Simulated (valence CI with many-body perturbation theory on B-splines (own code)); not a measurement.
**Ts77+: one-electron terms**

Computed by configuration interaction combined with many-body perturbation theory (CI+MBPT): four valence electrons over a frozen Dirac-Fock core [Kr], a basis of 7 s, 7 p, 8 d, 6 f, 4 g, 1 h functions for each j, with the one-electron correlation potential Σ1 (screened to all orders), the two-electron term Σ2, the three-electron term Σ3, Breit, model QED; selected single and double excitations, second order for the rest, scaled by the run's own slope (own B-spline code, finite nucleus).

The last digits are not significant, and no measured levels were compared; by estimate large intervals hold to a few tenths of a per cent, small ones and those within an open d or f shell to about a per cent. Excitations out of the core, of the other parity, are not computed and may begin above about 271 eV (a cautious bound); beyond it only levels of the ground parity were kept, without lifetimes. The start configuration was taken from a lighter ion of the sequence.

These are the spectroscopic orbitals of the CI (the correlating ones are not listed), shaped by the core and the other valence electrons. h is the expectation value of the core's Dirac-Fock operator, without the valence repulsion; Σ1 is computed up to l = 3 at one energy for each symmetry, that of its lowest orbital but kept below the first core excitation, so for empty shells it is not the orbital's own correlation shift; Breit and QED include the response of the core.

| Orbital | h (hartree) | Σ1 (cm⁻¹) | Breit (cm⁻¹) | QED (cm⁻¹) | ⟨r⟩ (bohr) |
| --- | --- | --- | --- | --- | --- |
| 5s1/2 | -180.91 | -14965 | 47338 | 30301 | 0.3425 |
| 6s1/2 | -118.54 | -6005 | 24496 | 16219 | 0.5229 |
| 7s1/2 | -83.694 | -3160 | 14110 | 9630 | 0.7421 |
| 5p1/2 | -176.65 | -16729 | 71705 | 7918 | 0.3393 |
| 6p1/2 | -116.21 | -6903 | 38088 | 4292 | 0.5219 |
| 7p1/2 | -82.29 | -3665 | 21671 | 2565 | 0.7433 |
| 5p3/2 | -156.25 | -10678 | 27713 | 8019 | 0.3867 |
| 6p3/2 | -105.17 | -4841 | 15443 | 4531 | 0.5786 |
| 7p3/2 | -75.636 | -2694 | 11324 | 2777 | 0.8103 |
| 4d3/2 | -245.08 | -27836 | 61659 | -2441 | 0.2159 |
| 5d3/2 | -149.93 | -13781 | 27941 | -703 | 0.3765 |
| 6d3/2 | -101.68 | -6524 | 15448 | -328 | 0.5743 |
| 4d5/2 | -237.51 | -24612 | 39407 | 550 | 0.2245 |
| 5d5/2 | -146.35 | -13227 | 18421 | 602 | 0.3868 |
| 6d5/2 | -99.679 | -6173 | 10377 | 383 | 0.5867 |
| 4f5/2 | -223.43 | -51070 | 26743 | -4131 | 0.1988 |
| 5f5/2 | -140.07 | -13684 | 11834 | -1648 | 0.3665 |
| 4f7/2 | -220.95 | -39609 | 12461 | -2403 | 0.2027 |
| 5f7/2 | -138.85 | -12328 | 5575 | -855 | 0.3708 |
| 5g7/2 | -134.13 |  | 1287 | -870 | 0.3348 |
| 5g9/2 | -133.61 |  | -629 | -488 | 0.3371 |

Among the shells of the start configuration 4d4, Σ1 is largest in size for 4d3/2, where it is 0.052 % of h.

Lowest root of each symmetry, sizes in configuration state functions:

```json
{"J": "0", "Parity": "even", "Roots": "4", "Reference": "48", "Variational": "5251", "Second order": "13948", "Change by selected CI (cm⁻¹)": "-7949", "Change by second order (cm⁻¹)": "-1"}
{"J": "1", "Parity": "even", "Roots": "3", "Reference": "107", "Variational": "10730", "Second order": "42558", "Change by selected CI (cm⁻¹)": "-6528", "Change by second order (cm⁻¹)": "-4"}
{"J": "2", "Parity": "even", "Roots": "6", "Reference": "169", "Variational": "16719", "Second order": "62776", "Change by selected CI (cm⁻¹)": "-8009", "Change by second order (cm⁻¹)": "-7"}
{"J": "3", "Parity": "even", "Roots": "4", "Reference": "175", "Variational": "16564", "Second order": "76002", "Change by selected CI (cm⁻¹)": "-8038", "Change by second order (cm⁻¹)": "-8"}
{"J": "4", "Parity": "even", "Roots": "5", "Reference": "174", "Variational": "16981", "Second order": "76987", "Change by selected CI (cm⁻¹)": "-7447", "Change by second order (cm⁻¹)": "-6"}
{"J": "5", "Parity": "even", "Roots": "2", "Reference": "132", "Variational": "13094", "Second order": "71175", "Change by selected CI (cm⁻¹)": "-6571", "Change by second order (cm⁻¹)": "-8"}
{"J": "6", "Parity": "even", "Roots": "2", "Reference": "98", "Variational": "10442", "Second order": "58352", "Change by selected CI (cm⁻¹)": "-6830", "Change by second order (cm⁻¹)": "-7"}
{"J": "2", "Parity": "odd", "Roots": "1", "Reference": "140", "Variational": "8591", "Second order": "72653", "Change by selected CI (cm⁻¹)": "-8618", "Change by second order (cm⁻¹)": "-11"}
{"J": "3", "Parity": "odd", "Roots": "1", "Reference": "155", "Variational": "9361", "Second order": "85752", "Change by selected CI (cm⁻¹)": "-9629", "Change by second order (cm⁻¹)": "-12"}
{"J": "4", "Parity": "odd", "Roots": "1", "Reference": "144", "Variational": "8425", "Second order": "63415", "Change by selected CI (cm⁻¹)": "-7300", "Change by second order (cm⁻¹)": "-9"}
```

The run behind this took 37 s on one thread of Intel Xeon at 2.3 GHz. The host was shared with other jobs.
